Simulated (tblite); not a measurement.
Compound: C₇H₁₁OP₂ (charge -1).
Cartesian coordinates in Å at the GFN2-xTB level; atoms count from 1:
```
atom  x, y, z in Å
C1     3.465    0.225    0.515
C2     2.688    0.428   -0.785
C3     1.236    0.073   -0.613
P4     0.096    1.240   -0.008
C5    -1.246    0.102   -0.036
O6    -2.544    0.425    0.349
C7    -2.711    1.748    0.743
C8    -0.999   -1.181   -0.467
C9    -2.092   -2.210   -0.525
P10    0.655   -1.528   -0.942
H11    3.386   -0.814    0.830
H12    3.038    0.852    1.296
H13    4.519    0.481    0.391
H14    2.777    1.475   -1.095
H15    3.126   -0.202   -1.566
H16   -2.073    1.991    1.604
H17   -2.451    2.441   -0.069
H18   -3.763    1.872    1.014
H19   -2.901   -1.872   -1.176
H20   -1.701   -3.153   -0.905
H21   -2.516   -2.376    0.468
```

Level: GFN2-xTB in tblite, geometry and Hessian alike; calculated harmonic values, unscaled, isolated species. Against measured fundamentals such values can be off by several per cent, at times by over 20. One conformer, not necessarily the lowest.

Harmonic wavenumbers (cm⁻¹): 27.9, 72.0, 87.0, 104.2, 145.4, 168.3, 193.5, 197.3, 226.1, 249.6, 300.0, 319.1, 385.8, 415.6, 473.0, 481.0, 485.9, 593.3, 639.5, 792.8, 832.1, 946.7, 992.0, 1026.4, 1026.5, 1050.0, 1072.5, 1133.9, 1137.8, 1156.3, 1176.3, 1199.6, 1228.9, 1260.7, 1313.6, 1384.5, 1392.1, 1402.8, 1458.6, 1459.2, 1474.9, 1484.5, 1494.8, 1496.2, 1500.2, 1509.7, 2856.8, 2891.2, 2912.5, 2928.1, 2945.2, 2962.0, 2965.4, 2966.7, 3002.0, 3015.3, 3020.7.

A = 1535, B = 753.0, C = 534.0 MHz; mass 173.029 u (most abundant isotopes); point group C1, symmetry number 1.

What is the zero-point energy?

½Σν̃ = 35717 cm⁻¹ = 102.12 kcal/mol.

Give the ideal-gas entropy at 400 K and 1 bar in the rigid-rotor, harmonic-oscillator model (classical rotation).

Translation 42.84, rotation 31.51, vibration 51.75: S = 126.1 cal/(mol K).

And Cp and H(400 K) − H(0)?

Cp = 55.28 cal/(mol K), of which vibrations give 47.33 (their classical limit is 57 R = 113.3); H(400 K) − H(0) = 13.50 kcal/mol without the zero-point energy, 10.32 from vibrations.

How do the functions run with temperature in this model?

| T (K) | S (cal/(mol K)) | Cp (cal/(mol K)) | H − H(0) (kcal/mol) | G − H(0) (kcal/mol) | ln q(vib) |
| --- | --- | --- | --- | --- | --- |
| 50 | 62.6 | 15.1 | 0.55 | -2.58 | 0.90 |
| 100 | 75.6 | 23.2 | 1.51 | -6.05 | 2.58 |
| 298.15 | 111.4 | 45.0 | 8.38 | -24.84 | 9.68 |
| 373.15 | 122.3 | 52.6 | 12.05 | -33.61 | 12.19 |
| 500 | 139.4 | 64.3 | 19.49 | -50.23 | 16.24 |
| 750 | 168.9 | 81.1 | 37.81 | -88.87 | 23.70 |
| 1000 | 193.9 | 92.1 | 59.55 | -134.30 | 30.51 |

q(vib) and H(0) count from the zero-point level.

Which modes carry the vibrational entropy at 400 K?

27.9 cm⁻¹: 6.56; 72.0 cm⁻¹: 4.68; 87.0 cm⁻¹: 4.30; 104.2 cm⁻¹: 3.95; 145.4 cm⁻¹: 3.30; 168.3 cm⁻¹: 3.01 cal/(mol K); the other 51 give 25.95 together.

Blend soft modes into free rotors: weight 1/[1 + (100 cm⁻¹/ν̃)⁴] for the oscillator and the rest for a rotor with moment μB/(μ + B), μ = h/(8π²ν), B = 10⁻⁴⁴ kg m². What vibrational entropy results?

47.47 cal/(mol K) in place of 51.75, which changes −T·S at 400 K by +1.71 kcal/mol.

What must be added to the electronic energy to get the Gibbs energy at 400 K and 1 bar?

ZPE + [H(400 K) − H(0)] − T·S = 102.12 + 13.50 − 50.44 = 65.18 kcal/mol.

Hindered rotation and anharmonicity are outside this model. Other conformers, if any are populated, would add a mixing term that is left out. The structure is chiral; the term R ln 2 for an equal mix with its mirror image is left out.

On one thread of an Arm Neoverse V2, shared host with 96 logical CPUs at a one-minute load of 53, this took 0.92 s. This covers the Hessian and the dipole derivatives.
